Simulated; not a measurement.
Species: Rf8+. Configuration: [Rn] 5f10 (the NIST ground configuration). All-electron calculation, scalar-relativistic Kohn-Sham, PBEsol, spin-polarised, spherical densities, finite nucleus; open shells are filled with parallel spins first (spin-orbit coupling, left out, can overturn this in heavy ions); Fermi nuclear charge, rms radius 5.95 fm (estimated from 0.836 A^(1/3) + 0.57 fm). Program: a radial shooting solver on a logarithmic mesh with Libxc functionals.

Radial electron density D(r) = 4 pi r^2 rho(r):

| r (bohr) | D(r) (e/bohr) | spin D(r) |
|---|---|---|
| 0.0004813 | 18.29 | -0.0000203 |
| 0.0006419 | 26.01 | -0.0000286 |
| 0.0008561 | 36.45 | -0.0000395 |
| 0.001142 | 50.17 | -0.0000534 |
| 0.001511 | 67.00 | -0.0000697 |
| 0.002015 | 87.72 | -0.0000883 |
| 0.002688 | 110.7 | -0.000107 |
| 0.003585 | 133.1 | -0.000122 |
| 0.004781 | 150.4 | -0.000131 |
| 0.006377 | 157.6 | -0.000140 |
| 0.008437 | 152.7 | -0.000168 |
| 0.01125 | 140.4 | -0.000270 |
| 0.01501 | 135.8 | -0.000522 |
| 0.02002 | 155.0 | -0.000969 |
| 0.0267 | 192.7 | -0.00144 |
| 0.03561 | 212.6 | -0.000694 |
| 0.04712 | 190.5 | 0.00760 |
| 0.06284 | 168.3 | 0.0538 |
| 0.08382 | 195.4 | 0.233 |
| 0.1118 | 203.2 | 0.710 |
| 0.1491 | 149.5 | 1.46 |
| 0.1989 | 145.3 | 1.77 |
| 0.2652 | 152.7 | 0.811 |
| 0.3509 | 90.69 | -0.0112 |
| 0.4681 | 59.09 | 2.00 |
| 0.6243 | 55.33 | 5.33 |
| 0.8327 | 35.22 | 5.44 |
| 1.111 | 19.61 | 2.78 |
| 1.481 | 8.220 | 0.682 |
| 1.96 | 1.698 | 0.0643 |
| 2.614 | 0.1156 | 0.000344 |
| 3.486 | 0.001866 | -0.0000526 |

D(r) has 5 maxima, at r = 0.00653, 0.0350, 0.101, 0.239, 0.528 bohr, and minima at 0.0141, 0.0623, 0.174, 0.487 bohr, inside which lie 1.80, 10.68, 30.30, 63.80 electrons.

Time and hardware: the run behind this took 0.34 s of wall time on one thread (processor not recorded).
